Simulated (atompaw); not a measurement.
## Md (Z = 101): PAW (atompaw) pseudisation with PBEsol, scalar-relativistic reference atom.

```json
{
 "Element": "Md (Z = 101)",
 "Generator": "atompaw 4.2.0.5",
 "Type": "PAW",
 "Functional": "PBEsol",
 "Relativity": "scalar-relativistic",
 "Frozen core": "[Xe] 4f14 5d10",
 "Valence charge": "23",
 "Reference configuration": "5f13 6s2 6p6 6d0 7s1.5 7p0 (charge +0.5)",
 "Partial waves": "6s (bound): rc 1.85 bohr; 7s (bound): rc 3.00 bohr; 6p (bound): rc 1.85 bohr; 7p (bound, empty): rc 3.00 bohr; 6d (bound, empty): rc 0.90 bohr; 6d channel at 0.2 Ry: rc 0.90 bohr; 5f (bound): rc 1.15 bohr; 5f channel at 3.7 Ry: rc 1.15 bohr",
 "Local potential": "ultrasoft scheme with l = 4 at 0.5 Ry, radius 2.00 bohr",
 "Core correction": "smooth core density matched at 1.80 bohr",
 "Augmentation charge": "besselshape compensation charge, radius 2.35 bohr; PAW radius 3.00 bohr; waves and projectors: custom polynom2 7 10 vanderbiltortho"
}
```

All-electron outer shells of the reference configuration (PBEsol, scalar-relativistic, ld1.x):

| shell | level (eV) | outermost node (bohr) | outermost maximum (bohr) |
| --- | --- | --- | --- |
| 5p | -295.39 | 0.35 | 0.60 |
| 5d | -144.75 | 0.37 | 0.67 |
| 6s | -65.44 | 0.65 | 1.12 |
| 6p | -28.66 | 0.75 | 1.38 |
| 5f | -8.73 | 0.36 | 0.81 |
| 7s | -6.80 | 1.47 | 3.03 |
| 6d | -3.08 | 0.89 | 2.30 |
| 7p | -2.82 | 1.95 | 4.53 |

Problem. Is a potential produced?

Solution. No. atompaw 4.2.0.5 stopped with "atompaw: The overlap operator has at least one negative eigenvalue!": the overlap operator built from these waves and projectors is not positive definite.

The atompaw run behind this lasted 19 s of wall time on one thread (processor not recorded).
